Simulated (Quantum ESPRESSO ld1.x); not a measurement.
Values are calculated unless marked as measured or tabulated.
At8+, configuration [Kr] 4d10 4f14 5s1.75 5p6 5d9.25 (fractional occupations, a model configuration). Level of theory: Dirac Kohn-Sham, PBEsol, spin-unpolarised, spherical densities, point nucleus; open shells are shared between the two j in proportion to 2j + 1 (ld1.x of Quantum ESPRESSO 7.5). Some entries of the table are withheld. Estimate them.

orbital,occ.,eigenvalue (Ry),<r^2> (bohr^2),r(max) (bohr)
1s1/2,2,-7044.07,0.0003250,(1)
2s1/2,2,-1282.51,0.004852,0.05454
2p1/2,2,-1233.53,0.003396,0.03965
2p3/2,4,-1042.47,0.004572,0.04771
3s1/2,2,-319.009,0.03141,0.1536
3p1/2,2,-296.865,0.02844,0.1428
3p3/2,4,-253.792,0.03471,0.1590
3d3/2,4,-217.813,0.02633,0.1231
3d5/2,6,-208.756,0.02802,0.1275
4s1/2,2,-81.2946,(2),0.3439
4p1/2,2,-71.5883,(3),0.3409
4p3/2,4,-60.8164,(4),0.3733
4d3/2,4,-45.1042,0.1845,0.3631
4d5/2,6,-43.0945,0.1945,0.3728
4f5/2,6,-22.6090,0.2032,0.3250
4f7/2,8,-22.1297,0.2088,0.3294
5s1/2,1.75,-21.5803,0.6865,0.7348
5p1/2,2,-18.0787,0.7652,0.7642
5p3/2,4,-15.8137,0.9188,0.8370
5d3/2,3.7,(5),1.234,0.9335
5d5/2,5.55,(6),1.299,0.9586

Answer. 
(1) 1s1/2 r(max) (bohr): 0.009292
(2) 4s1/2 <r^2> (bohr^2): 0.1489
(3) 4p1/2 <r^2> (bohr^2): 0.1502
(4) 4p3/2 <r^2> (bohr^2): 0.1802
(5) 5d3/2 eigenvalue (Ry): -10.7244
(6) 5d5/2 eigenvalue (Ry): -10.3999

The calculation behind this took 0.91 s of wall time on one thread of Intel Xeon at 2.6 GHz. The host was shared with other jobs, which can slow a run.
